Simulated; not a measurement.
Bh II, configuration [Rn] 5f14 6d4 7s2. All-electron calculation, scalar-relativistic Kohn-Sham, PBE, spin-polarised, spherical densities, finite nucleus; open shells are filled with parallel spins first (spin-orbit coupling, left out, can overturn this in heavy ions); Fermi nuclear charge, rms radius 5.97 fm (estimated from 0.836 A^(1/3) + 0.57 fm); hard spherical wall at 5 bohr. Program: a radial shooting solver on a logarithmic mesh with Libxc functionals.

Unscreened Slater integrals over Kohn-Sham orbitals (cm^-1). They are taken over the spin-up orbitals. Empty in this configuration: 7p.

\begin{tabular}{lr}
integral & value \\ \hline
F0(6d,6d) & 99879 \\
F2(6d,6d) & 53318 \\
F4(6d,6d) & 35537 \\
F0(6d,7s) & 86225 \\
G2(6d,7s) & 33493 \\
F0(6d,5f) & 124950 \\
F2(6d,5f) & 36057 \\
F4(6d,5f) & 17804 \\
G1(6d,5f) & 14054 \\
G3(6d,5f) & 11825 \\
G5(6d,5f) & 9297.0 \\
F0(6d,6p) & 115980 \\
F2(6d,6p) & 55336 \\
G1(6d,6p) & 60720 \\
G3(6d,6p) & 38046 \\
F0(6d,7p) & 76426 \\
F2(6d,7p) & 33426 \\
G1(6d,7p) & 19502 \\
G3(6d,7p) & 15776 \\
F0(7s,7s) & 78905 \\
F0(7s,5f) & 98892 \\
G3(7s,5f) & 4839.7 \\
F0(7s,6p) & 93973 \\
G1(7s,6p) & 11561 \\
F0(7s,7p) & 71987 \\
G1(7s,7p) & 42599 \\
F0(5f,5f) & 238640 \\
F2(5f,5f) & 120400 \\
F4(5f,5f) & 79640 \\
F6(5f,5f) & 58916 \\
F0(5f,6p) & 172890 \\
F2(5f,6p) & 70929 \\
G2(5f,6p) & 38002 \\
G4(5f,6p) & 29374 \\
F0(5f,7p) & 85539 \\
F2(5f,7p) & 15547 \\
G2(5f,7p) & 4162.7 \\
G4(5f,7p) & 3747.5 \\
F0(6p,6p) & 148090 \\
F2(6p,6p) & 81080 \\
F0(6p,7p) & 81636 \\
F2(6p,7p) & 24061 \\
G0(6p,7p) & 4564.3 \\
G2(6p,7p) & 6459.9 \\
F0(7p,7p) & 67606 \\
F2(7p,7p) & 39500 \\
\end{tabular}

Derived for the open shells (J is the average intra-shell exchange parameter used in DFT+U). 6d: Racah B = F2/49 - 5 F4/441 = 685.2 cm^-1, C = 35 F4/441 = 2820 cm^-1, C/B = 4.12, F4/F2 = 0.666, J = (F2 + F4)/14 = 6347 cm^-1.

The run behind this took 0.44 s of wall time on one thread (processor not recorded).
